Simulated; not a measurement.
Input (PBE0/def2-TZVP):

Input:
```yaml
crystal:
  periodic: [false, false, false]
  atoms:
    - {symbol: Ag, position_ang: [-0.00000000, -0.00000000, -1.43375140]}
    - {symbol: I, position_ang: [0.00000000, 0.00000000, 1.27143992]}
basis:
  gaussian:
    orbitals: def2-TZVP
hamiltonian:
  xc: {name: PBE0}
total_charge: 1
magnetization: {spin_polarized: true, initial_magnetization: 1}
```

End of the output:

```
WARN dft: RAYON_NUM_THREADS=1 ignored (pool sized by the plan → 1); use --threads N
Functional definition: PBE0
integrals: 0.03 GiB planned
804 factors; their error is unknown
mean field: 0.36 GiB planned
mean field evaluation 1: about -12084.8329 eV, gradient 5.3e1 eV
mean field evaluation 2: about -12035.5835 eV, gradient 1.3e2 eV
mean field evaluation 4: about -12093.0771 eV, gradient 4.7e0 eV
mean field evaluation 8: about -12093.4640 eV, gradient 5.3e-1 eV
mean field evaluation 16: about -12093.4644 eV, gradient 8.1e-5 eV
mean field -12093.46444182 eV, -444.4266209924 hartree, gradient 7.8e-6 eV, S^2 0.754292; 1 other end points of the search recorded, 0 dependent functions left out
reference -12093.46446437 eV, -444.4266218209 hartree; 22, 21 occupied and 68, 69 virtual orbitals, 804 factors
Total energy: -12093.46446437 eV, -444.4266218209 hartree
```
